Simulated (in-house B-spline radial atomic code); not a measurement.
RPA and G0W0 for Lv⁵⁺, [Rn] 5f14 6d10 7s1, highest spin, as one setting changes: the highest l of the empty states. Start: r2SCAN. A dash marks a level of low quasi-particle weight. Computed with an all-electron radial atomic-structure program (B-spline basis): all electrons, scalar-relativistic (spin-free one-electron X2C), finite nucleus, each spin shell either full or empty, empty states to the listed l with an (l + 1/2)⁻⁴ tail; G0W0 by contour deformation at full frequency.

The configuration is carried over from the isoelectronic series.

Without the two-electron picture change, the correlation of inner shells comes somewhat too large for so heavy an element.

| highest l of the empty states | RPA summed (Eh) | RPA extrapolated (Eh) | G0W0 level (eV) |
| --- | --- | --- | --- |
| 5 | -9.1436 | -11.126 | 7s up -75.25 |
| 6 | -9.8822 | -11.151 | 7s up -75.24 |
| 7 | ? | ? | ? |
| 8 | -10.522 | -11.08 | 7s up -75.22 |
| 9 | ? | ? | ? |
| 10 | -10.75 | -11.014 | 7s up -75.21 |
| 11 | -10.805 | -10.992 | 7s up -75.21 |

(1) What belongs in the row for 7?

(2) What belongs in the row for 9?

Results:

(1) RPA summed (Eh): -10.287; RPA extrapolated (Eh): -11.115; G0W0 level (eV): 7s up -75.23.

(2) RPA summed (Eh): -10.663; RPA extrapolated (Eh): -11.041; G0W0 level (eV): 7s up -75.22.

Timing: 7 timed runs behind this took 7 to 14 s of wall time each (median 9.8 s), on one thread (processor not recorded).
